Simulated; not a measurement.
The first iterations of a band of CH7BN2 + H2S (14 atoms, charge 0, multiplicity 1).

Computed with RKS PBE/def2-SVP.

| Property | Result |
| --- | --- |
| movable images | 9 |
| climbing image | yes |
| spring | 5.0 eV/Å² |
| optimiser | quadratic models (default) |
| start path | through a guess of the saddle point |
| force threshold | 0.03 eV/Å |
| iteration limit | 60 |
| end points | relaxed |

Initial state:

```xyz
14
Properties=species:S:1:pos:R:3
B 0.030 -0.169 0.063
N 0.057 -0.226 1.497
H -0.764 -0.424 2.070
H 0.931 -0.337 2.008
C 1.397 -0.113 -0.749
H 1.780 -1.140 -0.936
H 1.289 0.375 -1.740
H 2.193 0.429 -0.198
N -1.219 -0.130 -0.624
H -2.127 -0.243 -0.172
H -1.276 -0.110 -1.640
S -1.380 3.032 1.350
H -1.673 2.398 0.180
H -0.591 1.969 1.703
```

Final state:

```xyz
14
Properties=species:S:1:pos:R:3
B -0.428 0.662 -0.810
N 0.595 -0.021 2.669
H -0.077 -0.417 3.343
H 1.311 0.435 3.253
C 1.027 0.049 -0.799
H 1.138 -0.809 -1.495
H 1.803 0.799 -1.054
H 1.247 -0.307 0.233
N -1.518 0.013 -1.423
H -1.405 -0.879 -1.906
H -2.478 0.359 -1.429
S -0.652 2.276 0.070
H -2.005 2.391 -0.060
H 0.089 0.760 2.219
```

| iteration | highest image above the first end (eV) | largest band force component (eV/Å) |
| --- | --- | --- |
| 1 | 4.821 | 7.512 |
| 2 | 2.728 | 3.443 |
| 3 | 1.933 | 1.910 |
| 4 | 1.576 | 1.692 |
| 5 | 1.526 | 0.820 |
| 6 | 1.449 | 2.964 |
| 7 | 1.253 | 1.050 |
| 8 | 0.949 | 1.140 |
| 9 | 0.930 | 0.921 |
| 10 | 0.934 | 0.699 |

Problem. Does the band converge within its limit, and where does its top end?

Solution. The forces met the threshold. It ended after 31 iterations with the highest image 0.850 eV above the first end. The profile has 2 maxima (images 3, 6) with wells between them (image 5): this band takes more than one step, which may be the mechanism or a detour left from its start path. A vibrational analysis at the climbing image gives one clearly imaginary mode, 620i cm⁻¹: a first-order saddle point. The orbitals stay closed-shell, which can raise the energy where a bond breaks towards radicals; this wasn't checked here.

The run took 3 min on 4 threads of Intel(R) Xeon(R) 6975P-C (Granite Rapids) (shared host), peak memory 0.19 GiB.
